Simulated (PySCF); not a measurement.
Geometry (Å), atoms numbered from 1 in this order:
```xyz
29

Ti    0.1867    0.0463   -0.2180
C     0.5155    0.7582    1.9852
C     1.0553    2.1202    2.2687
C    -0.8555    0.4230    1.8083
C    -0.9481   -0.9644    1.5419
C     0.3640   -1.4969    1.5466
C     1.2611   -0.4399    1.8268
H     2.0976    2.2100    1.9348
H     1.0181    2.3320    3.3498
H     0.4656    2.8885    1.7490
H    -1.6846    1.1278    1.8533
H    -1.8647   -1.5139    1.3301
H     0.6394   -2.5312    1.3494
H     2.3460   -0.5198    1.8765
S     2.2995    0.6526   -0.7974
C     2.1764    0.7847   -2.6120
H     1.7722   -0.1451   -3.0359
H     3.1871    0.9648   -3.0049
H     1.5164    1.6196   -2.8869
S    -0.8758    1.8215   -1.1755
C    -2.6432    1.3886   -1.2101
H    -2.7806    0.4138   -1.7003
H    -3.1758    2.1672   -1.7740
H    -3.0613    1.3453   -0.1935
S    -0.5711   -1.5153   -1.7078
C    -0.6267   -3.2242   -1.1009
H     0.3869   -3.6047   -0.9137
H    -1.0957   -3.8446   -1.8773
H    -1.2241   -3.3064   -0.1817
```

Geometry: PBE0-D3(BJ)/def2-SVP; GIAO absolute shieldings from PySCF, gas phase, non-relativistic, averaged over equivalent atoms.

At B3LYP/pcSseg-1 (pcSseg-2 on Ti) (378 basis functions):
```tsv
atoms	σ (ppm)
Ti1	-1119.2
C2	38.2
C5/C6	60.3
C4/C7	61.6
C16/C21/C26	146.0
C3	158.6
H11/H14	25.37
H12/H13	25.50
H17/H18/H19/H22/H23/H24/H27/H28/H29	28.50
H8/H9/H10	29.14
S15/S20/S25	-32.6
```

Problem. Predict the values at PBE0/pcSseg-1 (pcSseg-2 on Ti) on the same geometry.

Solution. 
```
                              atoms  σ at PBE0/pcSseg-1 (pcSseg-2 on Ti)  change
                                Ti1                              -1031.4   +87.8
                                 C2                                 45.0    +6.8
                              C5/C6                                 66.2    +5.9
                              C4/C7                                 67.5    +5.9
                        C16/C21/C26                                152.3    +6.3
                                 C3                                164.1    +5.5
                            H11/H14                                25.13   -0.24
                            H12/H13                                25.28   -0.22
H17/H18/H19/H22/H23/H24/H27/H28/H29                                28.40   -0.10
                          H8/H9/H10                                29.01   -0.13
                        S15/S20/S25                                 15.7   +48.3
```

The largest change is at Ti1 (Ti bonded to 5 C, 3 S). Cost: 378 basis functions. The order of the carbon signals is the same at both levels.

The averaged S atoms aren't alike in the static structure (σ from -143 to 35 ppm); the average presumes fast exchange among these sites.

Wall-clock times with 29 atoms in the input: B3LYP/pcSseg-1 Ti:pcSseg-2 NMR shielding, 65 s; PBE0/pcSseg-1 Ti:pcSseg-2 NMR shielding, 90 s. They ran on 2 threads of AMD EPYC 9R45. This isn't a like-for-like benchmark. The hosts were shared with other jobs.
